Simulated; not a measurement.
The gadolinium ion Gd20+, configuration [Kr] 4d8. Calculated with a radial shooting solver on a logarithmic mesh with Libxc functionals: Dirac Kohn-Sham, BLYP, spin-unpolarised, spherical densities, finite nucleus; open shells fill j = l - 1/2 first; Fermi nuclear charge, rms radius 5.1569 fm.

Spin-orbit splittings of the eigenvalues, e(l+1/2) - e(l-1/2), with zeta = 2 splitting/(2l+1) and mean radii in bohr:

| shell | occ. | splitting (eV) | zeta (eV) | <r> j=l-1/2 | <r> j=l+1/2 |
|---|---|---|---|---|---|
| 2p | 6 | 696.0 | 464.0 | 0.07746 | 0.08430 |
| 3p | 6 | 143.6 | 95.72 | 0.2330 | 0.2459 |
| 3d | 10 | 31.29 | 12.52 | 0.2179 | 0.2219 |
| 4p | 6 | 36.61 | 24.41 | 0.5341 | 0.5573 |
| 4d | 8 | 7.304 | 2.921 | 0.5662 | 0.5731 |
| 5p | 0 | 12.07 | 8.048 | 1.034 | 1.067 |

The run behind this needed 0.12 s of wall time on one thread (processor not recorded).
